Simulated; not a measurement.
Cu(AsH3)(vinyl) (C₂H₆AsCu), relaxed as a singlet with RKS PBE0-D4/def2-SVP, starting from the GFN2-xTB geometry. Force threshold 0.02 eV/Å.

The relaxation made no stability test and no search for a lower SCF solution.

Start:

| atom | x (Å) | y (Å) | z (Å) |
| --- | --- | --- | --- |
| Cu1 | -0.3071 | 0.2727 | -0.0676 |
| As2 | -1.0061 | 0.1632 | -2.3280 |
| H3 | -0.0846 | 0.4890 | -3.4421 |
| H4 | -2.1249 | 0.9240 | -2.9355 |
| H5 | -1.4332 | -1.1079 | -2.9585 |
| C6 | 0.3451 | 0.2959 | 1.7702 |
| C7 | 1.2886 | -0.4589 | 2.3295 |
| H8 | -0.0898 | 1.0093 | 2.4839 |
| H9 | 1.8282 | -1.2181 | 1.7779 |
| H10 | 1.5839 | -0.3694 | 3.3702 |

(1) Estimate the energy that the relaxation releases and the steps that it takes.

(2) Does the start keep its bonding?

(3) Predict the relaxed structure.

Answers

(1) 10.3 kJ/mol, in 5 steps; 9 s on 4 threads of Arm Neoverse V2 on a shared host. No frequencies were taken in this run, so the end may be a saddle point.

(2) By distances, no bond broke or formed. The bond that changes most is Cu1–As2, from 2.37 to 2.32 Å (atoms count from 1).

(3) 
```xyz
10

Cu   -0.2618    0.2315   -0.0898
As   -0.9628    0.1389   -2.3004
H    -0.0138    0.5122   -3.4169
H    -2.1299    0.9771   -2.7711
H    -1.4320   -1.1697   -2.8955
C     0.3123    0.3128    1.7247
C     1.2646   -0.4544    2.2800
H    -0.1488    1.0391    2.4156
H     1.8132   -1.2208    1.7163
H     1.5590   -0.3667    3.3372
```
Bond lengths: 1 × As–Cu 2.32 Å; 1 × C–C 1.34 Å; 1 × C–Cu 1.90 Å; 3 × As–H 1.51 Å; 3 × C–H 1.10 Å.
